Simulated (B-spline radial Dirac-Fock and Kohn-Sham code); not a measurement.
# Binding energies of U⁸⁰⁺

System: uranium as U⁸⁰⁺, configuration [Ne] 3s2; nuclear rms radius 5.8571 fm (A = 238).

Input of the calculation (task.json; shells as n, l, electrons):

```json
{"items": [{
  "Z": 92,
  "q": 80,
  "cfg": [[1, 0, 2], [2, 0, 2], [2, 1, 6], [3, 0, 2]],
  "A": 238,
  "rrms": 5.8571,
  "do": ["binding"]
}]}
```

Launch: `python xray_run.py task.json out`

Method: Dirac-Fock energy differences between relaxed states, corrected for Breit and QED terms. Computed with a B-spline atomic structure program. No correlation. Energies are counted from the vacuum level.

All terms are in eV, carry their sign (relaxation lowers the binding energy) and add up to the binding energy; ⟨r⟩ is the mean radius of the orbital in the initial state.

```csv
subshell,−ε (Koopmans),relaxation,Breit,QED,binding energy,⟨r⟩ (bohr)
K (1s),124481.6,-30.95,-462.70,-257.21,123730.8,0.014
L1 (2s),29517.2,-4.37,-55.63,-44.01,29413.2,0.056
L2 (2p1/2),28802.2,-7.10,-93.84,-4.03,28697.2,0.045
L3 (2p3/2),24859.7,-4.47,-47.25,-6.32,?,0.055
M1 (3s),12012.1,-0.29,-14.38,-12.16,11985.2,0.137
```

**Question.** Which binding energy belongs in the row of L3 (2p3/2)?

**Answer.** 24801.6 eV, the sum of the terms in that row (to rounding).

For the deepest level, K (1s), the Breit terms make up -0.374 % of the binding energy, QED -0.208 % and orbital relaxation -0.025 %.

Spin-orbit splittings: 2p 3895.5 eV.

Going to the tabulated ground configuration of the next ion removes an electron from M1 (3s), computed at 11985.2 eV. NIST lists 11990 ± 150 eV as the ionisation energy of this species (theoretical), +4.77 eV from the computed value, within the stated uncertainty.
